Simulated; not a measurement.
Values are calculated unless marked as measured or tabulated.
All-electron atom: Th10+ in [Hg] (the NIST ground configuration). Level of theory: Dirac Kohn-Sham, BLYP, spin-unpolarised, spherical densities, finite nucleus; Fermi nuclear charge, rms radius 5.7848 fm (a radial shooting solver on a logarithmic mesh with Libxc functionals).

Spin-orbit splittings of the eigenvalues, e(l+1/2) - e(l-1/2), with zeta = 2 splitting/(2l+1) and mean radii in bohr:

shell  occ.  splitting (eV)  zeta (eV)  <r> j=l-1/2  <r> j=l+1/2
2p        6            3434       2289      0.04745      0.05741
3p        6           786.4      524.3       0.1430       0.1610
3d       10           161.4      64.58       0.1390       0.1443
4p        6           202.9      135.2       0.3302       0.3662
4d       10           37.55      15.02       0.3641       0.3750
4f       14           9.587      2.739       0.3670       0.3725
5p        6           47.18      31.46       0.7248       0.8011
5d       10           7.167      2.867       0.8945       0.9195
6p        0           11.73      7.823        1.510        1.640

Cost: the run behind this took 0.19 s of wall time on one thread (processor not recorded).
